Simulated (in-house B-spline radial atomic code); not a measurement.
No. Computed with a B-spline radial atomic code. Model: all-electron spherical atom, spin shells full or empty, radial basis limit, no spin-orbit coupling, Breit or QED, empty-state partial waves extrapolated as (l+1/2)^-4, RPA, G0W0 and static COHSEX of the highest shell as one setting changes (uncorrelated shells keep exact exchange).

Without the two-electron picture change, core correlation of heavy ions comes too large.

Given: element No; charge 0; filled core Rn; hamiltonian one-electron scalar X2C; mean-field start r2SCAN; highest l of empty states 9; nuclear rms radius 5.8989 fm; highest mean-field shell 7s.

Shell: 5f 7 7, 7s 1 1 (electrons up and down).

```json
{"lowest nl shells left uncorrelated": "0", "RPA correlation energy (hartree)": "-9.8616", "G0W0 level (eV)": "-6.7587", "G0W0 minus most complete (meV)": "0", "COHSEX level (eV)": "-8.4698", "removal by RPA minus most complete (meV)": "0"}
{"lowest nl shells left uncorrelated": "1", "RPA correlation energy (hartree)": "-9.5113", "G0W0 level (eV)": "-6.7587", "G0W0 minus most complete (meV)": "0", "COHSEX level (eV)": "-8.4697", "removal by RPA minus most complete (meV)": "0"}
{"lowest nl shells left uncorrelated": "2", "RPA correlation energy (hartree)": "-9.2726", "G0W0 level (eV)": "-6.7588", "G0W0 minus most complete (meV)": "-0.1", "COHSEX level (eV)": "-8.4701", "removal by RPA minus most complete (meV)": "0.1"}
{"lowest nl shells left uncorrelated": "3", "RPA correlation energy (hartree)": "-8.5961", "G0W0 level (eV)": "-6.7586", "G0W0 minus most complete (meV)": "0.1", "COHSEX level (eV)": "-8.4697", "removal by RPA minus most complete (meV)": "0"}
{"lowest nl shells left uncorrelated": "4", "RPA correlation energy (hartree)": "-8.388", "G0W0 level (eV)": "-6.7592", "G0W0 minus most complete (meV)": "-0.5", "COHSEX level (eV)": "-8.4712", "removal by RPA minus most complete (meV)": "0.5"}
{"lowest nl shells left uncorrelated": "5", "RPA correlation energy (hartree)": "-7.7352", "G0W0 level (eV)": "-6.759", "G0W0 minus most complete (meV)": "-0.3", "COHSEX level (eV)": "-8.4711", "removal by RPA minus most complete (meV)": "0.3"}
{"lowest nl shells left uncorrelated": "6", "RPA correlation energy (hartree)": "-6.6294", "G0W0 level (eV)": "-6.7576", "G0W0 minus most complete (meV)": "1.1", "COHSEX level (eV)": "-8.4685", "removal by RPA minus most complete (meV)": "-0.6"}
{"lowest nl shells left uncorrelated": "7", "RPA correlation energy (hartree)": "-6.4394", "G0W0 level (eV)": "-6.7598", "G0W0 minus most complete (meV)": "-1.1", "COHSEX level (eV)": "-8.4741", "removal by RPA minus most complete (meV)": "1.2"}
{"lowest nl shells left uncorrelated": "8", "RPA correlation energy (hartree)": "-5.8602", "G0W0 level (eV)": "-6.7596", "G0W0 minus most complete (meV)": "-0.9", "COHSEX level (eV)": "-8.475", "removal by RPA minus most complete (meV)": "1.1"}
{"lowest nl shells left uncorrelated": "9", "RPA correlation energy (hartree)": "?", "G0W0 level (eV)": "?", "G0W0 minus most complete (meV)": "?", "COHSEX level (eV)": "?", "removal by RPA minus most complete (meV)": "?"}
{"lowest nl shells left uncorrelated": "10", "RPA correlation energy (hartree)": "?", "G0W0 level (eV)": "?", "G0W0 minus most complete (meV)": "?", "COHSEX level (eV)": "?", "removal by RPA minus most complete (meV)": "?"}
{"lowest nl shells left uncorrelated": "11", "RPA correlation energy (hartree)": "-3.2272", "G0W0 level (eV)": "-6.7482", "G0W0 minus most complete (meV)": "10.5", "COHSEX level (eV)": "-8.4602", "removal by RPA minus most complete (meV)": "-4.5"}
{"lowest nl shells left uncorrelated": "12", "RPA correlation energy (hartree)": "-2.7428", "G0W0 level (eV)": "-6.7484", "G0W0 minus most complete (meV)": "10.2", "COHSEX level (eV)": "-8.4667", "removal by RPA minus most complete (meV)": "-4"}
{"lowest nl shells left uncorrelated": "13", "RPA correlation energy (hartree)": "-1.8527", "G0W0 level (eV)": "-6.7356", "G0W0 minus most complete (meV)": "23.1", "COHSEX level (eV)": "-8.4444", "removal by RPA minus most complete (meV)": "-21.7"}
{"lowest nl shells left uncorrelated": "14", "RPA correlation energy (hartree)": "-1.671", "G0W0 level (eV)": "-6.7543", "G0W0 minus most complete (meV)": "4.4", "COHSEX level (eV)": "-8.4916", "removal by RPA minus most complete (meV)": "-18.3"}
{"lowest nl shells left uncorrelated": "15", "RPA correlation energy (hartree)": "-1.0247", "G0W0 level (eV)": "-6.6216", "G0W0 minus most complete (meV)": "137.1", "COHSEX level (eV)": "-8.3974", "removal by RPA minus most complete (meV)": "-143.1"}
{"lowest nl shells left uncorrelated": "16", "RPA correlation energy (hartree)": "-0.052279", "G0W0 level (eV)": "-6.236", "G0W0 minus most complete (meV)": "522.7", "COHSEX level (eV)": "-7.6466", "removal by RPA minus most complete (meV)": "-581.2"}
```

Problem. What follows for lowest nl shells left uncorrelated = 9?

Solution. RPA correlation energy -4.8419 hartree; G0W0 level -6.756 eV; G0W0 minus most complete 2.6 meV; COHSEX level -8.469 eV; removal by RPA minus most complete -0.4 meV.

Problem. What follows for lowest nl shells left uncorrelated = 10?

Solution. RPA correlation energy -3.3768 hartree; G0W0 level -6.7437 eV; G0W0 minus most complete 15 meV; COHSEX level -8.4485 eV; removal by RPA minus most complete -8.7 meV.

Time and hardware: 17 timed runs behind this took 4 to 31 s of wall time each (median 18 s), on one thread of Arm Neoverse N1. The hosts were shared with other jobs, which can slow a run.
